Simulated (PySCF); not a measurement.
Two-dimensional NMR puzzle

Compound of formula C₇H₁₄SSi. Correlations simulated from computed shifts and the bond graph:

HSQC (one-bond C–H):
```
  δH    δC
2.61  34.7
2.42  51.5
2.42  43.3
2.16  35.9
1.87  35.9
1.68  27.0
1.61  27.0
1.42  34.6
1.41  34.6
1.39  35.4
1.39  35.4
```

COSY cross peaks (H two or three bonds apart, from the bond graph; peaks can be absent where the dihedral angle is near 90°):
```
  δH    δH
2.61  2.42
2.61  2.16
2.61  1.87
2.61  1.42
2.61  1.41
2.42  2.42
2.42  1.39
2.42  1.39
2.42  2.16
2.42  1.87
2.16  1.87
1.68  1.61
1.68  1.42
1.68  1.41
1.68  1.39
1.68  1.39
1.61  1.42
1.61  1.41
1.61  1.39
1.61  1.39
1.42  1.41
1.39  1.39
```

HMBC (two and three bonds, from the bond graph):
```
  δH                                  δC
4.48                                43.3
2.61  51.5, 43.3, 35.9, 35.4, 34.6, 27.0
2.42  43.3, 35.9, 35.4, 34.7, 34.6, 27.0
2.42              51.5, 35.9, 35.4, 34.7
2.16              51.5, 43.3, 34.7, 34.6
1.87              51.5, 43.3, 34.7, 34.6
1.68              51.5, 35.4, 34.7, 34.6
1.61              51.5, 35.4, 34.7, 34.6
1.42        51.5, 35.9, 35.4, 34.7, 27.0
1.41        51.5, 35.9, 35.4, 34.7, 27.0
1.39        51.5, 43.3, 34.7, 34.6, 27.0
1.39        51.5, 43.3, 34.7, 34.6, 27.0
```

[PySCF 2.14.0 with density-fitted response routines: NMR shieldings at PBE0/pcSseg-1/GIAO; geometry: PBE0-D3(BJ)/def2-SVP; equivalent nuclei averaged; non-relativistic Hamiltonian; gas phase; a single conformation]

References, each an isolated molecule treated in the same way: ¹H, ¹³C against TMS.

Exchangeable hydrogens are left out of these lists.

Work out the connectivity.

Answers

SMILES [SiH3]S[C@@H]1C[C@H]2CCC[C@H]21.

Atom-mapped SMILES (the numbers label the heavy atoms): `[SiH3:1][S:2][C@@H:3]1[CH2:4][C@H:5]2[CH2:6][CH2:7][CH2:8][C@@H:9]12`. Each H is labelled by its parent atom. Ha(C6), Ha(C7), Ha(C8) are cis to C3 on the ring; Ha(C4) is cis to S2 on the ring; Hb(C6), Hb(C7), Hb(C8) are trans to C3 on the ring; Hb(C4) is trans to S2 on the ring.

1. δC 51.5 is C9, an sp3 CH in a ring (δH 2.42).
2. δC 43.3 is C3, an sp3 CH bonded to S (δH 2.42).
3. δC 35.9 is C4, an sp3 CH2 in a ring (δH 1.87, 2.16).
4. δC 35.4 is C8, an sp3 CH2 in a ring (δH 1.39).
5. δC 34.7 is C5, an sp3 CH in a ring (δH 2.61).
6. δC 34.6 is C6, an sp3 CH2 in a ring (δH 1.42, 1.41).
7. δC 27.0 is C7, an sp3 CH2 in a ring (δH 1.61, 1.68).
8. COSY links 2.61–2.42, 2.61–2.16, 2.61–1.87, 2.61–1.42, 2.61–1.41, 2.42–2.42.

The data come from this structure; uniqueness wasn't tested.

Shifts are as computed. Against solution values, carbons near 30 ppm lie about +2 ppm off and those near 130 ppm about +5 ppm. Of 1313 compounds with measured shifts, 239 miss one by over three times the rms of a fit or turn the order of signals round; such compounds aren't used in these exercises.

Timing: the PBE0/pcSseg-1 NMR shielding run behind this (23 atoms in its input) took 47 s (wall time) on one thread of Arm Neoverse V2, with a peak memory of 1.2 GiB. The host was shared with other jobs, which can slow a run.
